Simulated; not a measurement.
Reactions of `CCCC(CC)CC`.

Isolated molecules relaxed with PBE0-D4/def2-TZVP; ΔE leaves out vibrations. CCSD(T)/CBS adds triple-zeta CCSD(T) − MP2 to the extrapolated MP2 energy (def2 sets, frozen cores). This one scheme is used for every species. Functionals use def2-TZVPP. One conformer a species, not always the lowest.

| reaction | ωB97X-V (kJ/mol) | B2PLYP (kJ/mol) | PBE0-D4 (kJ/mol) | CCSD/CBS(def2) (kJ/mol) | CCSD(T)/CBS(def2) (kJ/mol) |
| --- | --- | --- | --- | --- | --- |
| `CCCC(CC)CC` + H₂ → `CCC(CC)CC` + CH₄ | -68 | -76 | -70 | -70 | -67 |
| `CCCC(CC)CC` + `BN=CO` → `B/N=C\OCC` + `CCC(C)CC` | 39 | 35 | 42 | 44 | 45 |
| `CCCC(CC)CC` + `CCCNC` → `CCCCNC` + `CCCC(C)CC` | -5 | -8 | -6 | -6 | -5 |
| `CCCC(CC)CC` + H₂O → `CCC(O)CC` + `CCC` | 20 | 15 | 24 | 30 | 33 |
| `CCCC(CC)CC` + H₂ → `CCCCCC` + `CC` | -59 | -70 | -61 | -61 | -55 |
| `CCCC(CC)CC` + CH₃NH₂ → `CCCNC` + `CCCCC` | 18 | 13 | 18 | 22 | 24 |
| `CCCC(CC)CC` + H₂ → `CCCC(C)CC` + CH₄ | -73 | -82 | -74 | -76 | -71 |
| `CCCC(CC)CC` + H₂ → `CCCCC` + `CCC` | -62 | -75 | -64 | -65 | -57 |
| `CCCC(CC)CC` + CH₄ → `CCC(CC)CC` + `CC` | 9 | 5 | 8 | 8 | 10 |
| `CCCC(CC)CC` + `N[SiH3]` → `CCN[SiH3]` + `CCCCCC` | 31 | 27 | 29 | 34 | 36 |

Largest T1 diagnostic: 0.015, for `BN=CO`.

Wall-clock times of runs on species here: PBE0-D4/def2-TZVP vibrational analysis (10 runs), 0.15 s to 5 min each. They ran on 2 to 4 threads of various AMD EPYC, Arm Neoverse and Intel Xeon processors (where recorded). Some shared hosts; development build.
